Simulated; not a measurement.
At2+, configuration [Hg] 6p2 5f1 (not the ground configuration). Method: scalar-relativistic Kohn-Sham, LDA (Slater exchange, Perdew-Wang correlation), spin-polarised, spherical densities, finite nucleus; open shells are filled with parallel spins first (spin-orbit coupling, left out, can overturn this in heavy ions); Fermi nuclear charge, rms radius 5.5391 fm; computed with a radial shooting solver on a logarithmic mesh with Libxc functionals.

Unscreened Slater integrals over Kohn-Sham orbitals (eV). They are taken over the spin-up orbitals.

\begin{tabular}{lr}
integral & value \\ \hline
F0(5f,5f) & 7.0540 \\
F2(5f,5f) & 3.2838 \\
F4(5f,5f) & 2.0515 \\
F6(5f,5f) & 1.4737 \\
F0(5f,6p) & 8.3760 \\
F2(5f,6p) & 3.8960 \\
G2(5f,6p) & 3.3295 \\
G4(5f,6p) & 2.2456 \\
F0(5f,6s) & 8.9075 \\
G3(5f,6s) & 2.4149 \\
F0(5f,5d) & 9.6500 \\
F2(5f,5d) & 2.6124 \\
F4(5f,5d) & 1.3372 \\
G1(5f,5d) & 2.1859 \\
G3(5f,5d) & 1.2966 \\
G5(5f,5d) & 0.90439 \\
F0(6p,6p) & 10.591 \\
F2(6p,6p) & 5.8141 \\
F0(6p,6s) & 11.582 \\
G1(6p,6s) & 7.2575 \\
F0(6p,5d) & 12.925 \\
F2(6p,5d) & 4.2496 \\
G1(6p,5d) & 1.5081 \\
G3(6p,5d) & 1.3434 \\
F0(6s,6s) & 13.075 \\
F0(6s,5d) & 15.400 \\
G2(6s,5d) & 3.0447 \\
F0(5d,5d) & 21.906 \\
F2(5d,5d) & 11.534 \\
F4(5d,5d) & 7.7616 \\
\end{tabular}

Derived for the open shells (J is the average intra-shell exchange parameter used in DFT+U). 6p: J = F2/5 = 1.163 eV. 5f: F4/F2 = 0.625, F6/F2 = 0.449, J = (286 F2 + 195 F4 + 250 F6)/6435 = 0.2654 eV.

Time and hardware: the calculation behind this needed 0.34 s (wall time) on one thread (processor not recorded).
